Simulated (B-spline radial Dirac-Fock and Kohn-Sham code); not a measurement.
**Widths and yields of inner-shell holes in Es⁴⁺**

System: Es⁴⁺, configuration [Rn] 5f9, inside a Watson sphere of charge -4 and radius 2.4 Å (a model of the Madelung potential; inside it an electron's potential energy is raised by 24.0 eV).

Level of theory: one-electron (LDA, Dirac) transition rates at Dirac-Fock energies; a B-spline atomic structure program.

Partial widths are in eV. Coster-Kronig decay leaves a hole in the same principal shell; its rates are the weakest part of the model, often 1.5 to 2.5 times too large and more for N holes. Holes without an open Auger channel, or with an unreliable SCF state, are not listed.

```tsv
hole	radiative	Auger	Coster-Kronig	total	fluorescence yield	lifetime (fs)
K (1s)	122	2.36	0	124	0.981	0.00531
L1 (2s)	3.60	2.35	11.4	17.3	0.208	0.0380
L2 (2p1/2)	6.11	3.16	2.70	12.0	0.511	0.0550
L3 (2p3/2)	5.04	4.99	0	10.0	0.502	0.0656
M1 (3s)	0.184	1.83	18.4	20.4	0.00902	0.0322
M2 (3p1/2)	0.193	1.93	13.7	15.8	0.0122	0.0416
M3 (3p3/2)	0.218	2.87	8.86	11.9	0.0183	0.0551
M4 (3d3/2)	0.297	3.95	0.420	4.67	0.0636	0.141
M5 (3d5/2)	0.272	4.26	0	4.54	0.0599	0.145
N1 (4s)	0.0124	0.582	14.1	14.7	0.000846	0.0447
N2 (4p1/2)	0.0148	0.627	11.2	11.9	0.00124	0.0554
N3 (4p3/2)	0.0101	0.726	8.56	9.30	0.00108	0.0708
N4 (4d3/2)	0.00690	0.858	5.31	6.17	0.00112	0.107
N5 (4d5/2)	0.00532	0.982	5.88	6.87	0.000774	0.0958
N6 (4f5/2)	0.000243	0.669	0	0.670	0.000362	0.983
N7 (4f7/2)	0.000215	0.762	0	0.762	0.000282	0.864
```

Values without a named source are computed, but for edge energies of neutral atoms, which are taken from tables.
